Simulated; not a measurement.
Species: S. Configuration: [Ne] 3s2 3p4 (the NIST ground configuration).

All-electron calculation, non-relativistic Kohn-Sham, r2SCAN, spin-polarised, spherical densities, point nucleus; open shells are filled with parallel spins first; meta-GGA in the generalised Kohn-Sham scheme. Program: a radial shooting solver on a logarithmic mesh with Libxc functionals.

Energy parts (eV):
part                      energy
total                 -10832.365
kinetic                10818.665
electron-nucleus      -25771.248
Hartree                 4816.084
exchange-correlation    -695.865

Orbitals (lengths in bohr, moments of r in powers of bohr; r(90%) holds 90 % of the orbital's charge):
orbital  occ.  eigenvalue (eV)  r(90%)
1s up       1        -2410.860   0.174
1s down     1        -2410.487   0.174
2s up       1        -215.1518   0.750
2s down     1        -214.9422   0.750
2p up       3        -159.2521   0.735
2p down     3        -158.8288   0.736
3s up       1         -18.8724    2.58
3s down     1         -16.3855    2.64
3p up       3          -8.1421    3.19
3p down     1          -5.8877    3.39

The highest occupied level is 3p down at -5.888 eV. The electron density at the nucleus is 2671 e/bohr^3. The density falls to 0.001 e/bohr^3 at r = 4.05 bohr. For comparison, the ionisation energy in NIST's Atomic Spectra Database is 10.360 eV (measured). In exact Kohn-Sham theory the highest level is minus the ionisation energy, but local and semilocal functionals leave it too shallow, through self-interaction and a potential that decays too fast; potentials with the right tail come closer.

Time and hardware: the run behind this took 0.11 s of wall time on one thread (processor not recorded).
